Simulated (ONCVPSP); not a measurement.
**LDA (Perdew-Wang 92) ONCV dataset for Co (Z = 27), scalar-relativistic all-electron reference.**

Co (Z = 27), optimised norm-conserving Vanderbilt (ONCV), made with ONCVPSP 4.0.1 (LDA (Perdew-Wang 92), scalar-relativistic). Core [Ar], reference 3d7 4s1.5 (charge +0.5). Waves: 4s: rc 1.70 bohr, ncon 5, nbas 10, qcut 4.1 1/bohr, 2 projectors, debl 1.2 Ha; p scattering state at 0.38 Ha: rc 1.55 bohr, ncon 4, nbas 9, qcut 4.9 1/bohr, 2 projectors, debl 0.5 Ha; 3d: rc 1.65 bohr, ncon 4, nbas 9, qcut 11.5 1/bohr, 2 projectors, debl 1 Ha. Local part: polynomial inside 1.15 bohr (lpopt 5, dvloc0 2 Ha). Core correction: Teter function, fcfact 3.5, rcfact 1.1.

All-electron outer shells of the reference configuration (LDA (PZ), scalar-relativistic, ld1.x):

```
shell  level (eV)  outermost node (bohr)  outermost maximum (bohr)
   3p      -69.77                   0.28                      0.68
   3d      -12.68                      –                      0.66
   4s       -9.25                   0.96                      2.23
```

(1) Is a potential produced?

Answers

(1) No. ONCVPSP 4.0.1 stopped with "optimize: ERROR ps0norm > uunorm, code will stop": the continuity conditions at rc already need more norm inside rc than the all-electron wave has, so norm conservation cannot be met. It happened in the s channel.

The ONCVPSP run behind this lasted 0.4 s of wall time on one thread (processor not recorded).
